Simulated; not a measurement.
Q: All-electron calculation, scalar-relativistic Kohn-Sham, LDA (Slater exchange, Perdew-Wang correlation), spin-polarised, spherical densities, finite nucleus; open shells are filled with parallel spins first (spin-orbit coupling, left out, can overturn this in heavy ions); Fermi nuclear charge, rms radius of each element as measured or else 0.836 A^(1/3) + 0.57 fm. Program: a radial shooting solver on a logarithmic mesh with Libxc functionals. Response by self-consistent Sternheimer equations with the Hartree and adiabatic LDA kernel, the relativistic mass of each level held fixed and spin-orbit coupling left out. For heavy and open-shell atoms this level of theory can miss by tens of per cent. Rank Cl, Lr+, Br+, Gd3+, O3+, Es+, He+, Pm2+, Hf3+ (NIST ground configurations) by static dipole polarisability, largest first.

A: Es+ 47.07, Lr+ 45.87, Cl 15.84, Br+ 12.58, Pm2+ 11.45, Hf3+ 6.538, Gd3+ 5.786, O3+ 1.337, He+ 0.3265 bohr^3.

Cost: 9 timed runs behind this needed 0.09 to 3.8 s of wall time each (median 1.6 s), on one thread (processor not recorded).
